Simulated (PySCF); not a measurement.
**Question.** Give a PBE0-D3(BJ)/def2-SVP geometry of `O=C(O)c1ccc(C2CC2)cc1`.

**Answer.** 
```
atom  x, y, z in Å
O1     3.914   -0.292   -1.821
C2     3.501   -0.197   -0.691
O3     4.323   -0.163    0.369
C4     2.068   -0.106   -0.323
C5     1.641    0.041    1.000
C6     0.284    0.131    1.287
C7    -0.679    0.074    0.271
C8    -2.117    0.173    0.618
C9    -3.158   -0.624   -0.130
C10   -3.100    0.855   -0.302
C11   -0.236   -0.077   -1.054
C12    1.116   -0.164   -1.347
H13    5.221   -0.225    0.012
H14    2.381    0.087    1.802
H15   -0.042    0.249    2.324
H16   -2.300    0.305    1.689
H17   -2.805   -1.259   -0.947
H18   -3.979   -1.054    0.451
H19   -3.880    1.468    0.156
H20   -2.708    1.255   -1.241
H21   -0.960   -0.127   -1.871
H22    1.466   -0.279   -2.375
```

Any rigid rotation of these coordinates is as good. Atoms count from 1 in this order. The 3-membered ring C8–C9–C10 has internal angles of 59.1° to 60.4°. Of the pairs four or more bonds apart, O3···H14 is among the closest relative to their van der Waals radii: 2.43 Å, 89 % of the sum of Bondi's values. The 2 C–O bonds span 1.206 Å (O1=C2, drawn double) to 1.342 Å (C2–O3, drawn single), a spread of 0.136 Å. The 6-membered ring C4–C5–C6–C7–C11–C12 has internal angles of 118.1° to 121.3°; it is planar, 0.00 Å rms from its mean plane, widest ring torsion 0°.

Bonds between heavy atoms (Å): O1=C2 1.206, C2–O3 1.342, C2–C4 1.482, C4–C5 1.398, C5–C6 1.390, C6–C7 1.402, C7–C8 1.483, C8–C9 1.510, C9–C10 1.490, C7–C11 1.404, C11–C12 1.387, C4–C12 1.399, C8–C10 1.509.

Computed, not measured: PBE0-D3(BJ)/def2-SVP geometry optimisation, gas phase (PySCF 2.14.0).

Point group: near Cs, missed by 0.08 Å at most; the miss may be what the optimiser left on a soft mode. Not checked by PBE0-D3(BJ)/def2-SVP frequencies. The numbers are those of one conformer (O1–C2–O3–H 0°, O1–C2–C4–C5 -178°, C6–C7–C8–C9 -144°).

Rough CPU time on one thread of a shared machine: about 11 min. This is the geometry optimisation.

Timing: the PBE0-D3(BJ)/def2-SVP geometry optimisation behind this (22 atoms in its input) took 11 min on one thread (processor not recorded).
